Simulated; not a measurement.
Reactions of `CO[Si](F)(F)F`.

Gas-phase electronic energies from the program, PBE0-D4/def2-TZVP geometries. CCSD(T)/CBS adds triple-zeta CCSD(T) − MP2 to the extrapolated MP2 energy (def2 sets, frozen cores). This one scheme is used for every species, atoms too. DFT in def2-TZVPP. Open shells (•) are unrestricted, without spin–orbit coupling. Spin–orbit coupling would lower the free atoms: a little for C, F, O, Si. For K outer-core shells are correlated without core-valence functions, so the limit isn't a true one: a few kJ/mol of doubt a bond, and 10 to 20 or more in all where bonds break to atoms. Scalar relativity is left out up to krypton. Each species was taken in one conformer, which may not be the lowest.

```csv
reaction,ωB97M-V (kJ/mol)
`CO[Si](F)(F)F` → C• + 3 F• + 3 H• + O• + Si•,3909
`CO[Si](F)(F)F` + `CO[Si](S)(Cl)Cl` → `CO[Si](F)(F)S[Si](Cl)(Cl)OC` + H–F,84
`CO[Si](F)(F)F` + `O[SiH](O)O` → `O[SiH](O)O[Si](F)(F)F` + CH₃OH,-16
`CO[Si](F)(F)F` + `N=C=O` → `O=C=N[Si](F)(F)F` + CH₃OH,18
`CO[Si](F)(F)F` + NH₃ → `CO[Si](N)(F)F` + H–F,76
`CO[Si](F)(F)F` + CH₃SH → `CO[Si](F)(F)SC` + H–F,91
`CO[Si](F)(F)F` → `[CH2]` (triplet) + `O[Si](F)(F)F`,385
`CO[Si](F)(F)F` + H₂S → `F[Si](F)(F)S` + CH₃OH,60
`CO[Si](F)(F)F` + `[OH][K]` → `C[O][K]` + `O[Si](F)(F)F`,-4
`CO[Si](F)(F)F` + H₂S → `CO[Si](F)(F)S` + H–F,93
```

Problem. Give the CCSD(T)/CBS values in the same order. (An estimate is asked.)

Solution. The program gave: 3930, 85, -18, 18, 76, 89, 379, 62, 0, 92 kJ/mol.

Largest T1 diagnostic: 0.018, for `N=C=O`.

Wall-clock times of runs on species here (2 to 17 atoms): PBE0-D4/def2-TZVPP single point (20 runs), 0.15 to 14 s each on 2 to 4 threads, plus one NVIDIA H100 GPU for 4 of the runs; PBE0-D4/def2-TZVP vibrational analysis (17 runs), 1.2 s to 4.9 min each on 2 to 4 threads, plus one NVIDIA H100 GPU for one of the runs. They ran on various AMD EPYC, Arm Neoverse and Intel Xeon processors (where recorded). Some hosts and some GPUs were shared with other jobs. The program was a development build.
